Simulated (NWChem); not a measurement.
System: Al₂H₂F₄; SMILES of its parts [F][AlH][F].[F][AlH][F]

Parts of the log:

```
             Northwest Computational Chemistry Package (NWChem) 7.3.0
             --------------------------------------------------------

 D2H symmetry detected

                             Geometry "geometry" -> ""
                             -------------------------

 Output coordinates in angstroms (scale by  1.889725989 to convert to a.u.)

  No.       Tag          Charge          X              Y              Z
 ---- ---------------- ---------- -------------- -------------- --------------
    1 Al                  13.0000     0.00000000     1.26690400     0.00000000
    2 Al                  13.0000     0.00000000    -1.26690400     0.00000000
    3 H                    1.0000     0.00000000     0.00000000     1.17997900
    4 F                    9.0000     1.45690000     2.04320100     0.00000000
    5 F                    9.0000    -1.45690000     2.04320100     0.00000000
    6 H                    1.0000     0.00000000     0.00000000    -1.17997900
    7 F                    9.0000     1.45690000    -2.04320100     0.00000000
    8 F                    9.0000    -1.45690000    -2.04320100     0.00000000

 Effective nuclear repulsion energy (a.u.)     351.1316708724

      Symmetry information
      --------------------

 Group name             D2h
 Group number             26
 Group order               8
 No. of unique centers     3

                                 NWChem DFT Module
                                 -----------------

 Summary of "ao basis" -> "ao basis" (spherical)
 ------------------------------------------------------------------------------
       Tag                 Description            Shells   Functions and Types
 ---------------- ------------------------------  ------  ---------------------
 Al                         def2-svp                 8       18   4s3p1d
 H                          def2-svp                 3        5   2s1p
 F                          def2-svp                 6       14   3s2p1d

      Symmetry analysis of basis
      --------------------------

        ag         22
        au          5
        b1g        14
        b1u        11
        b2g         6
        b2u        20
        b3g         9
        b3u        15

            General Information
            -------------------
          SCF calculation type: DFT
          Wavefunction type:  closed shell.
          No. of atoms     :     8
          No. of electrons :    64
           Alpha electrons :    32
            Beta electrons :    32
          Charge           :     0
          Spin multiplicity:     1
          Use of symmetry is: on ; symmetry adaption is: on
          Maximum number of iterations: 200
          AO basis - number of functions:   102
                     number of shells:    46
          Convergence on energy requested:  1.00D-06
          Convergence on density requested:  1.00D-05
          Convergence on gradient requested:  5.00D-04

              XC Information
              --------------
                  TPSS metaGGA Exchange Functional  1.000
             TPSS03 metaGGA Correlation Functional  1.000

             Grid Information
             ----------------
          Grid used for XC integration:  medium
          Radial quadrature: Mura-Knowles
          Angular quadrature: Lebedev.
          Tag              B.-S. Rad. Rad. Pts. Rad. Cut. Ang. Pts.
          ---              ---------- --------- --------- ---------
          Al                  1.25       88          11.0       590
          H                   0.35       45           8.0       434
          F                   0.50       49          11.0       434
          Grid pruning is: on
          Number of quadrature shells:   182
          Spatial weights used:  Erf1

      Superposition of Atomic Density Guess
      -------------------------------------

 Sum of atomic energies:        -881.75143791

      Non-variational initial energy
      ------------------------------

 Total energy =    -882.381277
 1-e energy   =   -1929.778543
 2-e energy   =     696.265596
 HOMO         =      -0.401872
 LUMO         =      -0.069914

      Symmetry analysis of molecular orbitals - initial
      -------------------------------------------------

  Numbering of irreducible representations:

     1 ag          2 au          3 b1g         4 b1u         5 b2g
     6 b2u         7 b3g         8 b3u

  Orbital symmetries:

     1 b2u         2 ag          3 ag          4 b2u         5 b1g
     6 b3u         7 ag          8 b2u         9 b3u        10 b1g
    11 ag         12 b2u        13 b1u        14 b3g        15 ag
    16 b2u        17 b3u        18 b1g        19 ag         20 b2u
    21 b3u        22 b1g        23 ag         24 b1u        25 b2u
    26 b3g        27 b2g        28 au         29 b3u        30 b1g
    31 ag         32 b1u        33 b2u        34 b3u        35 ag
    36 b3g        37 b1u        38 ag         39 b2u        40 ag
    41 b1g        42 b2u

[...]

                         DFT ENERGY GRADIENTS

    atom               coordinates                        gradient
                 x          y          z           x          y          z
   1 Al      0.000000   2.394101   0.000000    0.000000   0.005806   0.000000
   2 Al      0.000000  -2.394101   0.000000    0.000000  -0.005806   0.000000
   3 H       0.000000   0.000000   2.229837    0.000000   0.000000   0.000913
   4 F       2.753142   3.861090   0.000000   -0.006485  -0.003487   0.000000
   5 F      -2.753142   3.861090   0.000000    0.006485  -0.003487   0.000000
   6 H       0.000000   0.000000  -2.229837    0.000000   0.000000  -0.000913
   7 F       2.753142  -3.861090   0.000000   -0.006485   0.003487   0.000000
   8 F      -2.753142  -3.861090   0.000000    0.006485   0.003487  -0.000000
```

Level: TPSS/def2-SVP. All runs use the structure optimised with PBE0/def2-SVP.

Problem. Write an input that gives this output.

Solution. This is not unique; one that fits is the input that was run:
```
start job
memory heap 200 mb stack 900 mb global 1100 mb
geometry units angstroms noautoz
  Al     0.000000     1.266904     0.000000
  Al     0.000000    -1.266904     0.000000
  H      0.000000     0.000000     1.179979
  F      1.456900     2.043201     0.000000
  F     -1.456900     2.043201     0.000000
  H      0.000000     0.000000    -1.179979
  F      1.456900    -2.043201     0.000000
  F     -1.456900    -2.043201     0.000000
end
basis spherical
  * library def2-svp
end
dft
  xc xtpss03 ctpss03
  iterations 200
end
task dft gradient
```
